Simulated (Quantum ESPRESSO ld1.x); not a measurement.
Results of a calculation; reference values are marked as such.
Pa47+, configuration [Kr] 4d8 (the NIST ground configuration). Code: ld1.x of Quantum ESPRESSO 7.5. Model: scalar-relativistic Kohn-Sham, LDA (Slater exchange, VWN5 correlation), spin-polarised, spherical densities, point nucleus; open shells are filled with parallel spins first.

Unscreened Slater integrals over Kohn-Sham orbitals (cm^-1). They are taken over the spin-up orbitals.

\begin{tabular}{lr}
integral & value \\ \hline
F0(4d,4d) & 615520 \\
F2(4d,4d) & 313000 \\
F4(4d,4d) & 213280 \\
F0(4d,4p) & 613870 \\
F2(4d,4p) & 313590 \\
G1(4d,4p) & 389420 \\
G3(4d,4p) & 249680 \\
F0(4d,4s) & 628980 \\
G2(4d,4s) & 313170 \\
F0(4d,3d) & 788400 \\
F2(4d,3d) & 234790 \\
F4(4d,3d) & 118360 \\
G0(4d,3d) & 73758 \\
G2(4d,3d) & 94990 \\
G4(4d,3d) & 75163 \\
F0(4p,4p) & 614080 \\
F2(4p,4p) & 318890 \\
F0(4p,4s) & 628740 \\
G1(4p,4s) & 421110 \\
F0(4p,3d) & 778560 \\
F2(4p,3d) & 224070 \\
G1(4p,3d) & 71967 \\
G3(4p,3d) & 73075 \\
F0(4s,4s) & 645230 \\
F0(4s,3d) & 807250 \\
G2(4s,3d) & 78148 \\
F0(3d,3d) & 1433700 \\
F2(3d,3d) & 733890 \\
F4(3d,3d) & 472980 \\
\end{tabular}

Derived for the open shells (J is the average intra-shell exchange parameter used in DFT+U). 4d: Racah B = F2/49 - 5 F4/441 = 3970 cm^-1, C = 35 F4/441 = 16930 cm^-1, C/B = 4.26, F4/F2 = 0.681, J = (F2 + F4)/14 = 37590 cm^-1.

The run behind this needed 0.74 s (wall time) on one thread (processor not recorded).
